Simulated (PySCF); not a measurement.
B(F)(Cl)2(NH3) (BCl2FH3N), SMILES FB(Cl)Cl.N (of its parts, which are bonded in the computed structure), neutral, multiplicity 1.

Geometry: TPSSh-D3(BJ)/def2-SVP.

Two levels are set side by side: TDA-PBE/def2-SVPD (PySCF) and TDA-ωB97X/def2-SVPD (PySCF). Vertical, same geometry. The lowest singlet is HOMO→LUMO 100 % with PBE and HOMO→LUMO 90 % with the other functional; states are paired by order. Differences are taken from unrounded values.

```
quantity                               TDA-ωB97X
-------------------------------------  ---------
lowest singlet excitation (eV)              7.86
lowest triplet excitation (TDA) (eV)        7.84
first bright state (f over 0.05) (eV)       8.44
its oscillator strength                     0.17
```

### Question
What does TDA-PBE give, and how far is it from TDA-ωB97X? (Estimate from the structure and the level; the computed values follow.)

### Answer

```tsv
quantity	TDA-PBE	TDA-PBE minus TDA-ωB97X
lowest singlet excitation (eV)	5.50	-2.36
lowest triplet excitation (TDA) (eV)	5.46	-2.38
first bright state (f over 0.05) (eV)	6.19	-2.25
its oscillator strength	0.06	-0.11
```

Functionals without exact exchange tend to place singlet excitations lower, as here. Differences between two approximate levels are no errors against the true value.

Rough cost on one machine, each run with all the roots and properties that it gave: TDA-ωB97X against TDA-PBE about 5 times.
